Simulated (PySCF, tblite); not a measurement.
Isomers of C3H13FOSi3, one GFN2-xTB conformer each. Single-point energies are computed at PBE0/pcSseg-1 (PySCF, gas phase, no added dispersion term), electronic only.

| SMILES | GFN2-xTB relative energy (kJ/mol) |
| --- | --- |
| CO[C@@H](F)[SiH2][SiH2]C[SiH3] | 321.2 |
| C[Si@](O)(C[SiH3])C[SiH2]F | 0.0 |
| C[C@@H](O)C[SiH2][SiH2][SiH2]F | 130.1 |

Conformers: `[CH3:1][O:2][C@@H:3]([F:4])[SiH2:5][SiH2:6][CH2:7][SiH3:8]` with C1–O2–C3–F4 67°, O2–C3–Si5–Si6 -40°, C3–Si5–Si6–C7 -50°, Si5–Si6–C7–Si8 -62°; `[CH3:1][Si@:2]([OH:3])([CH2:4][SiH3:5])[CH2:6][SiH2:7][F:8]` with C1–Si2–O3–H -174°, C1–Si2–C4–Si5 -179°, C1–Si2–C6–Si7 60°, Si2–C6–Si7–F8 54°; `[CH3:1][C@@H:2]([OH:3])[CH2:4][SiH2:5][SiH2:6][SiH2:7][F:8]` with C1–C2–O3–H -52°, C1–C2–C4–Si5 -166°, C2–C4–Si5–Si6 62°, C4–Si5–Si6–Si7 11°, Si5–Si6–Si7–F8 135°.

Problem. What does PBE0/pcSseg-1 give for the same structures?

Solution. 
```json
{"SMILES": "C[Si@](O)(C[SiH3])C[SiH2]F", "PBE0/pcSseg-1 E (Eh)": "-1165.07376", "PBE0/pcSseg-1 (kJ/mol)": "0.0", "GFN2-xTB (kJ/mol)": "0.0", "point group": "C1"}
{"SMILES": "C[C@@H](O)C[SiH2][SiH2][SiH2]F", "PBE0/pcSseg-1 E (Eh)": "-1164.98787", "PBE0/pcSseg-1 (kJ/mol)": "225.5", "GFN2-xTB (kJ/mol)": "130.1", "point group": "C1"}
{"SMILES": "CO[C@@H](F)[SiH2][SiH2]C[SiH3]", "PBE0/pcSseg-1 E (Eh)": "-1164.91423", "PBE0/pcSseg-1 (kJ/mol)": "418.9", "GFN2-xTB (kJ/mol)": "321.2", "point group": "C1"}
```

Both levels put the same isomer lowest; measured from each level's own lowest isomer, the values differ by up to 97.7 kJ/mol (CO[C@@H](F)[SiH2][SiH2]C[SiH3]: 321.2 against 418.9). As drawn, the lowest has an O–H bond, an Si–O bond and an Si–F bond, which the highest lacks; the highest has an Si–Si bond, which the lowest lacks.

Problem. Which frontier levels, dipoles and rotational constants go with these structures?

Solution. 
```
                        SMILES  HOMO (eV, PBE0/pcSseg-1)  LUMO (eV)  dipole (D)       A, B, C (MHz)
    C[Si@](O)(C[SiH3])C[SiH2]F                     -8.16       0.32        1.23  1170, 913.0, 631.7
C[C@@H](O)C[SiH2][SiH2][SiH2]F                     -8.02      -0.31        4.69  1427, 787.3, 578.1
CO[C@@H](F)[SiH2][SiH2]C[SiH3]                     -8.10      -0.10        1.97  1430, 706.6, 638.9
```

Problem. What happens when harmonic zero-point energies from GFN2-xTB frequencies are added?

Solution. 
```csv
SMILES,ZPE (kJ/mol),electronic (kJ/mol),with ZPE (kJ/mol)
C[Si@](O)(C[SiH3])C[SiH2]F,387.8,0.0,0.0
C[C@@H](O)C[SiH2][SiH2][SiH2]F,390.1,225.5,227.8
CO[C@@H](F)[SiH2][SiH2]C[SiH3],375.9,418.9,406.9
```

The zero-point energies span 14.2 kJ/mol. The order is unchanged.

Wall time of the runs with 21 atoms in the input: PBE0/pcSseg-1 NMR shielding in PySCF (3 runs), 82 s to 4.3 min each. They ran on one thread of Arm Neoverse N1 or Intel Xeon at 2.5 GHz. Each time covers all that its run computed. The hosts were shared with other jobs.
